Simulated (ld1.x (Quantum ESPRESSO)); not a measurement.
**u(r) = r·R(r): atom against pseudo-atom (Lr)**

Columns: radius, all-electron u(r) and pseudo u(r) of the 7s shell (level -6.67 eV) of lawrencium in the configuration [Rn] 5f14 6d0.5 7s1.5 7p1; LDA (PZ), scalar-relativistic, TM scheme, ld1.x (Quantum ESPRESSO) 7.5.

```tsv
r (bohr)	all-electron	pseudo
0.210	-0.1353	0.0142
0.420	0.1889	0.0308
0.630	-0.0356	0.0522
0.840	-0.2726	0.0816
1.050	-0.2718	0.1226
1.260	-0.1249	0.1784
1.470	0.0664	0.2503
1.680	0.2466	0.3356
1.890	0.3930	0.4258
2.100	0.5005	0.5087
2.310	0.5718	0.5728
2.520	0.6126	0.6126
2.730	0.6292	0.6292
2.940	0.6274	0.6274
3.150	0.6120	0.6120
3.360	0.5870	0.5870
3.570	0.5556	0.5556
3.780	0.5203	0.5203
3.990	0.4829	0.4829
4.200	0.4449	0.4449
4.410	0.4073	0.4073
4.620	0.3709	0.3709
4.830	0.3362	0.3362
5.040	0.3035	0.3035
5.250	0.2730	0.2730
5.460	0.2448	0.2448
```

(1) How many radial nodes do the two functions have?

(2) At about which radius was the pseudo-wave matched?

(3) Where does each function peak?

(4) Is the pseudo-wave norm-conserving?

Answers

(1) The all-electron 7s function has n − l − 1 = 6 (the table is too coarse to show those close to the nucleus); the pseudo-wave has 0, since the states of the same l below it are removed with the core.

(2) 2.85 bohr. The columns agree to 0.0005 from 2.52 bohr on; several derivatives are matched, so the curves merge somewhat inside the radius.

(3) Outermost all-electron maximum near 2.73 bohr, pseudo maximum near 2.73 bohr (to the table’s step).

(4) Yes: the TM scheme keeps the norm inside the radius equal to the all-electron one, which fixes the energy derivative of the logarithmic derivative at the level.

Run time: the run behind this took 3.4 s of wall time on one thread (processor not recorded).
